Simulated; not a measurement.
Results of a calculation; reference values are marked as such.
Problem. Coulomb parameter of the 6d shell of the rutherfordium ion Rf2+ in the model configuration [Rn] 5f14 6d0.5 7s1.5, as a second difference U = [E(n + 0.5) + E(n - 0.5) - 2 E(n)] / (0.5)^2 with all orbitals relaxed. "Bare": the charge of the atom changes with n. "Screened": the 7s shell takes up the change at fixed total charge, which measures U(6d,6d) + U(7s,7s) - 2 U(6d,7s). Level of theory: scalar-relativistic Kohn-Sham, BLYP, spin-unpolarised, spherical densities, finite nucleus; Fermi nuclear charge, rms radius 5.95 fm (estimated from 0.836 A^(1/3) + 0.57 fm) (a radial shooting solver on a logarithmic mesh with Libxc functionals). Estimate both.

Solution. U(bare) = 9.349 eV, U(screened by 7s) = 0.350 eV, against the Slater integral F0(6d,6d) = 10.865 eV with frozen orbitals.

Run times: 5 timed runs behind this took 0.18 to 0.19 s of wall time each (median 0.19 s), on one thread (processor not recorded).
